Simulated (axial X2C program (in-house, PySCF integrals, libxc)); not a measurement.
**Working with the constants of AtS⁻**

A bond curve at the CCSD(T) level, with spin–orbit coupling, was computed with an axial X2C code built on PySCF integrals (basis At dyall-acv3z [13s15p11d6f1g], S dyall-av3z [9s8p3d2f] (cores contracted in-house)) for the state Ω = 0 (closed shell). Its fit gives Re = 2.5578 Å, ωe = 290.4 cm⁻¹, ωexe = 1.24 cm⁻¹ and αe = 4.851e-04 cm⁻¹; the masses are 209.9871 and 31.9721 u. Two-component means X2C with spin–orbit coupling and atomic mean-field Coulomb and Gaunt terms.

Correlated methods: 14 electrons correlated (number of frozen shells: At 5 s, 4 p, 3 d, 1 f; S 2 s, 1 p), 262 virtual spin orbitals or spinors in MP2, 90 natural virtuals in coupled cluster.

Q: Find the reduced mass, Be and the force constant.

A: From the CCSD(T) values: μ = 27.7474 u. Be = 16.8576/(μ Re²) = 0.09286 cm⁻¹. k = 5.8918×10⁻⁷ μ ωe² = 1.38 mdyn/Å.

Q: Give B0, the J = 1←0 line in GHz and the most populated J at 300 K (kT = 208.5 cm⁻¹).

A: B0 = Be − αe/2 = 0.09262 cm⁻¹; 2B0 = 5.553 GHz; J(max) ≈ √(kT/2B0) − 1/2 = 33.0, so J = 33.

Q: Estimate De from a Morse curve and compare with the computed well depth of 1.691 eV to At- + S.

A: De(Morse) = ωe²/(4ωexe) = 2.108 eV against 1.691 eV computed, a ratio of 1.25. The extrapolation overshoots: the well softens faster than a Morse curve, or the lowest atomic limit lies below the one to which the curve heads.

Q: Estimate the centrifugal constant by the Kratzer relation.

A: D = 4Be³/ωe² = 3.80e-08 cm⁻¹.

Q: A Morse curve ties αe to the other constants (Pekeris). How well does that hold?

A: αe(Morse) = 6Be²/ωe × (√(ωexe/Be) − 1) = 4.729e-04 cm⁻¹; the CCSD(T) curve gives 4.851e-04 cm⁻¹, a ratio of 0.97.

The state is one determinant whose occupation by symmetry is held fixed; it was picked as the lowest of a PBE0 search that is not exhaustive. De is counted from the lowest determinant-based energies of the atoms at the same level, without counterpoise correction. Coupled cluster ran in a truncated set of natural virtual spinors; the MP2 energy of the rest was added. (T) has no such correction and the atoms are truncated less, which lowers De at CCSD(T) by a hundredth of an eV or more. With the outer-core shells frozen, correlated bond lengths of heavy atoms tend to come out a few hundredths of an ångström too long.

Run time: the run behind this (2 atoms in its input) took 40 s of wall time on one thread of AMD EPYC 7B13 (Zen 3). The host was shared, so the time is rough.
